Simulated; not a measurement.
Q: At IV, 82 electrons, occupied as [Hg] 5f2 (not the ground configuration). Calculated with a radial shooting solver on a logarithmic mesh with Libxc functionals: scalar-relativistic Kohn-Sham, PBE, spin-unpolarised, spherical densities, finite nucleus; Fermi nuclear charge, rms radius 5.5391 fm. Some entries of the table are withheld. Estimate them.

orbital,occ.,eigenvalue (eV),r(max) (bohr),<1/r> (bohr^-1)
1s,2,-95891.03,(1),107.2
2s,2,-17413.10,0.05433,25.21
2p,6,-14821.38,0.04555,21.86
3s,2,-4273.637,0.1533,9.337
3p,6,-3537.913,0.1542,8.373
3d,10,-2820.127,0.1257,(2)
4s,2,-1031.633,0.3435,4.040
4p,6,-790.5546,0.3636,3.613
4d,10,-521.5938,0.3684,3.256
4f,14,-227.3419,0.3275,2.884
5s,2,-218.7325,(3),1.742
5p,6,-149.1483,0.8193,1.500
5d,10,-71.6678,0.9634,(4)
6s,2,-48.9661,1.669,0.7040
6p,0,-33.7754,2.008,0.5684
7s,0,-18.6618,(5),0.3278
5f,2,-14.6268,2.062,0.4817

A: 
(1) 1s r(max) (bohr): 0.009303
(2) 3d <1/r> (bohr^-1): 7.834
(3) 5s r(max) (bohr): 0.7359
(4) 5d <1/r> (bohr^-1): 1.178
(5) 7s r(max) (bohr): 3.720

Cost: the calculation behind this took 0.16 s of wall time on one thread (processor not recorded).
